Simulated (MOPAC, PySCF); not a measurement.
[Pt(CO)3(CNH)], neutral singlet in the gas phase. 

Cartesian coordinates (Å):
```xyz
10

Pt    -0.0128     0.0579    -0.0286
O     -3.1266    -0.2476     0.1356
C     -1.9801    -0.1261     0.0619
O      1.1171     1.2240     2.6500
C      0.7055     0.8082     1.6538
O      1.3339    -2.7037    -0.6414
C      0.8425    -1.6789    -0.4339
N      0.6786     2.1117    -2.4107
C      0.4259     1.3572    -1.5383
H      0.8948     2.7562    -3.1534
```
Charge 0, spin multiplicity 1.

All levels are single points at this geometry (TPSS-D3(BJ)/def2-SVP); Pople sets use spherical d functions. Orbital energies aren't observables, and empty levels follow the basis.

```
level                                     HOMO (eV)  LUMO (eV)  gap (eV)  dipole (D)  vertical IE, Delta-SCF (eV)
----------------------------------------  ---------  ---------  --------  ----------  ---------------------------
TPSSh-D3(BJ)/def2-TZVP in PySCF               -6.48      -1.21      5.26        4.60                            –
B3LYP/6-311+G** (LANL2DZ on Pt) in PySCF      -6.98      -1.00      5.97        4.63                            –
B3LYP/LANL2DZ in PySCF                        -6.90      -1.13      5.78        4.93                            –
M06-2X/6-31G* (LANL2DZ on Pt) in PySCF        -7.98       0.69      8.67        4.62                            –
HF/6-31G* (LANL2DZ on Pt) in PySCF            -9.41       2.54     11.95        4.81                            –
PM6 in MOPAC                                  -8.13      -1.61      6.51        4.71                            –
```
